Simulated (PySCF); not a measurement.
Acid–base and redox partners of N=C=O. All species are isolated molecules in the gas phase. One relaxed conformer stands for each flexible species; it need not be the lowest. Strings in code marks are SMILES.

Quantity: electronic energy of isomers of CH2NO (charge +1) relative to `[NH2+]=C=O`, in kcal/mol.

Species formed or compared: `N=C=[OH+]` (not the most basic site) (charge +1, multiplicity 1), with this geometry (Å):

```xyz
5

N      1.0799     0.0983     0.0821
C     -0.0295    -0.0259    -0.1315
O     -1.2129    -0.1765    -0.4695
H      2.0657     0.2099     0.2775
H     -1.8914    -0.1152     0.2363
```

Q: What electronic energy of isomers of CH2NO (charge +1) relative to `[NH2+]=C=O` does B3LYP/6-31G* // M06-2X/def2-TZVP (PySCF) give?

A: 18.8 kcal/mol.
